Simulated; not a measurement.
Someone proposes this structure and relaxes it. Ge3Se2, start arrangement: trapezoid, atoms in the order Ge-Ge-Se-Ge-Se.

```xyz
5

Ge    -2.5076    -0.8727     0.0000
Ge    -1.2538     1.3090     0.0000
Se     0.0000    -0.8727     0.0000
Ge     1.2538     1.3090     0.0000
Se     2.5076    -0.8727     0.0000
```
Charge 0, spin multiplicity 1.

Task: Where does a relaxation with B3LYP (VWN5)-D3(BJ)/def2-TZVP, restricted as run take it?

Result: After 24 energy evaluations the energy has fallen by 82.3 kcal/mol and the atoms rearrange to a network that is three-dimensional, 6 bonds (2 Ge with 2 neighbours, 1 Ge with 4 neighbours, 2 Se with 2 neighbours). Against the start: No longer counted as bonds: Se3–Ge4 (2.52 → 3.70 Å), Se3–Se5 (2.51 → 3.92 Å). Newly counted as bonds: Ge2–Se5 (4.35 → 2.63 Å). The end point (C2): minimum.

Final geometry:
Bond lengths (Å): Ge1–Ge2 2.611, Ge1–Se3 2.296, Ge2–Se3 2.633, Ge2–Ge4 2.611, Ge2–Se5 2.633, Ge4–Se5 2.296; angles (°): Ge2–Ge1–Se3 64.5, Ge1–Ge2–Se3 51.9, Ge1–Ge2–Ge4 124.9, Ge1–Ge2–Se5 89.9, Se3–Ge2–Ge4 89.9, Se3–Ge2–Se5 96.1, Ge4–Ge2–Se5 51.9, Ge1–Se3–Ge2 63.5, Ge2–Ge4–Se5 64.5, Ge2–Se5–Ge4 63.5.

Another start of this set ends 19.7 kcal/mol lower at this level (three-dimensional, 8 bonds (2 Ge with 3 neighbours, 1 Ge with 4 neighbours, 2 Se with 3 neighbours); C2v). The run left the plane of its flat start without a push: numerical noise or an electronic solution of lower symmetry broke it. The multiplicity was held at 1; other spin states were not compared, and one may lie lower. Bonds are judged by distance (1.2 times the sum of covalent radii, 1.32 for bridging hydrogen, 1.5 where pieces are held stiffly; atoms across a flat four-ring of two O, N, S or halogen bridges, and doubly bridged s-block atoms, are not joined).
